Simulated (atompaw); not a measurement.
How hard is this tellurium PAW (atompaw) potential?

```json
{"Element": "Te (Z = 52)", "Generator": "atompaw 4.2.0.5", "Type": "PAW", "Functional": "LDA (PW92)", "Relativity": "scalar-relativistic", "Frozen core": "[Kr]", "Valence charge": "16", "Reference configuration": "4d10 5s1 5p5", "Partial waves": "5s (bound): rc 1.95 bohr; 5s channel at 1.45 Ry: rc 1.95 bohr; 5p (bound): rc 1.75 bohr; 5p channel at 1.15 Ry: rc 1.75 bohr; 4d (bound): rc 1.95 bohr; 4d channel at -2.55 Ry: rc 1.95 bohr", "Local potential": "bessel scheme, radius 1.30 bohr", "Core correction": "smooth core density matched at 1.45 bohr", "Augmentation charge": "sinc compensation charge, radius 1.85 bohr; PAW radius 1.95 bohr; waves and projectors: custom polynom gramschmidtortho"}
```

The pseudo-atom Hamiltonian at the reference potential is diagonalised in spherical Bessel functions j_l(qr) that vanish at 20 bohr, with q² up to the cutoff. All-electron valence levels (Ry): 5s -1.1845, 5p -0.4890, 4d -3.1629.

Question: How do the lowest levels (Ry) of each channel move with the cutoff, and are there ghosts?

Answer:

```json
{"cutoff (Ry)": "8", "s #1": "-1.1857", "s #2": "-0.0406", "s #3": "0.0651", "p #1": "-0.5564", "p #2": "0.0238", "d #1": "-1.0335", "d #2": "0.0636", "f #1": "0.1142", "Σ f·Δε (mRy)": "21631.8"}
{"cutoff (Ry)": "12", "s #1": "-1.1868", "s #2": "-0.0406", "s #3": "0.0651", "p #1": "-0.5661", "p #2": "0.0229", "d #1": "-2.5446", "d #2": "0.0592", "f #1": "0.1142", "Σ f·Δε (mRy)": "6570.2"}
{"cutoff (Ry)": "21", "s #1": "-17.2002", "s #2": "-1.1840", "s #3": "-0.0404", "p #1": "-4.5450", "p #2": "-0.4851", "d #1": "-3.1506", "d #2": "0.0570", "f #1": "0.1142", "Σ f·Δε (mRy)": "142.7"}
{"cutoff (Ry)": "30", "s #1": "-19.7516", "s #2": "-1.1845", "s #3": "-0.0405", "p #1": "-6.6289", "p #2": "-0.4885", "d #1": "-3.1603", "d #2": "0.0569", "f #1": "0.1142", "Σ f·Δε (mRy)": "27.5"}
{"cutoff (Ry)": "40", "s #1": "-19.8379", "s #2": "-1.1845", "s #3": "-0.0405", "p #1": "-6.8839", "p #2": "-0.4888", "d #1": "-3.1621", "d #2": "0.0569", "f #1": "0.1142", "Σ f·Δε (mRy)": "8.2"}
{"cutoff (Ry)": "50", "s #1": "-19.8690", "s #2": "-1.1845", "s #3": "-0.0405", "p #1": "-6.8999", "p #2": "-0.4889", "d #1": "-3.1627", "d #2": "0.0569", "f #1": "0.1142", "Σ f·Δε (mRy)": "1.9"}
{"cutoff (Ry)": "70", "s #1": "-19.8768", "s #2": "-1.1845", "s #3": "-0.0405", "p #1": "-6.9035", "p #2": "-0.4890", "d #1": "-3.1628", "d #2": "0.0569", "f #1": "0.1142", "Σ f·Δε (mRy)": "0.5"}
{"cutoff (Ry)": "90", "s #1": "-19.8806", "s #2": "-1.1845", "s #3": "-0.0405", "p #1": "-6.9039", "p #2": "-0.4890", "d #1": "-3.1628", "d #2": "0.0569", "f #1": "0.1142", "Σ f·Δε (mRy)": "0.2"}
{"cutoff (Ry)": "400", "s #1": "-19.8817", "s #2": "-1.1845", "s #3": "-0.0405", "p #1": "-6.9047", "p #2": "-0.4890", "d #1": "-3.1629", "d #2": "0.0569", "f #1": "0.1142", "Σ f·Δε (mRy)": "0.0"}
```

Result: ghost states, extra bound levels that the all-electron valence spectrum of the same l lacks: s at -270.5 eV, p at -93.9 eV (a true bound ghost makes a file unfit for plane-wave use); 10 mRy is reached at 40 Ry and 1 mRy at 70 Ry.

Run time: the atompaw run behind this took 5.4 s of wall time on one thread (processor not recorded).
